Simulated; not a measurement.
Task: Rg, 111 electrons, occupied as [He] 2s2 2p(up 3, down 3) 3s2 3p6 3d10 4s2 4p6 4d10 4f14 5s2 5p6 5d10 5f14 6s2 6p6 6d10 7s1 (a chosen configuration; the ground configuration is not known). Calculated with a radial shooting solver on a logarithmic mesh with Libxc functionals: scalar-relativistic Kohn-Sham, LDA (Slater exchange, Perdew-Wang correlation), spin-polarised, spherical densities, finite nucleus; open shells are filled with parallel spins first (spin-orbit coupling, left out, can overturn this in heavy ions); Fermi nuclear charge, rms radius 6.05 fm (estimated from 0.836 A^(1/3) + 0.57 fm). Some entries of the table are withheld. Estimate them.

orbital,occ.,eigenvalue (Ry),<r> (bohr),<1/r> (bohr^-1)
1s up,1,-13769.64,0.009989,182.5
1s down,1,-13769.64,0.009989,182.5
2s up,1,-2790.006,0.04193,43.11
2s down,1,-2790.006,0.04193,43.11
2p up,3,-2111.401,0.04206,30.98
2p down,3,-2111.401,0.04206,30.98
3s up,1,-745.3081,0.1094,15.40
3s down,1,-745.3075,0.1094,15.40
3p up,3,-564.0273,0.1187,12.12
3p down,3,-564.0268,0.1187,12.12
3d up,5,-451.5329,0.1095,10.92
3d down,5,-451.5324,0.1095,10.92
4s up,1,-211.1823,0.2334,6.738
4s down,1,-211.1816,0.2334,6.738
4p up,3,-152.4949,0.2613,5.499
4p down,3,-152.4941,0.2613,5.499
4d up,5,-109.7110,0.2699,4.922
4d down,5,-109.7101,0.2699,4.922
4f up,7,-69.64627,0.2564,4.565
4f down,7,-69.64546,0.2564,4.565
5s up,1,-53.87188,0.4611,3.193
5s down,1,-53.87072,0.4611,3.193
5p up,3,-34.33790,0.5330,2.616
5p down,3,-34.33645,0.5330,2.616
5d up,5,-18.83344,0.6028,2.229
5d down,5,-18.83155,0.6028,2.229
6s up,1,-9.28656,0.9503,1.437
6s down,1,-9.28354,0.9501,1.437
5f up,7,-4.65282,0.7303,(1)
5f down,7,-4.65035,0.7301,(2)
6p up,3,-4.15218,1.198,1.098
6p down,3,-4.14514,1.197,1.099
7s up,1,-0.64999,2.564,(3)
7s down,0,-0.61330,2.573,(4)
6d up,5,(5),1.865,0.7015
6d down,5,(6),1.855,0.7059

Result: 
(1) 5f up <1/r> (bohr^-1): 1.779
(2) 5f down <1/r> (bohr^-1): 1.780
(3) 7s up <1/r> (bohr^-1): 0.4947
(4) 7s down <1/r> (bohr^-1): 0.4940
(5) 6d up eigenvalue (Ry): -0.49705
(6) 6d down eigenvalue (Ry): -0.47262

Time and hardware: the run behind this needed 0.46 s of wall time on one thread (processor not recorded).
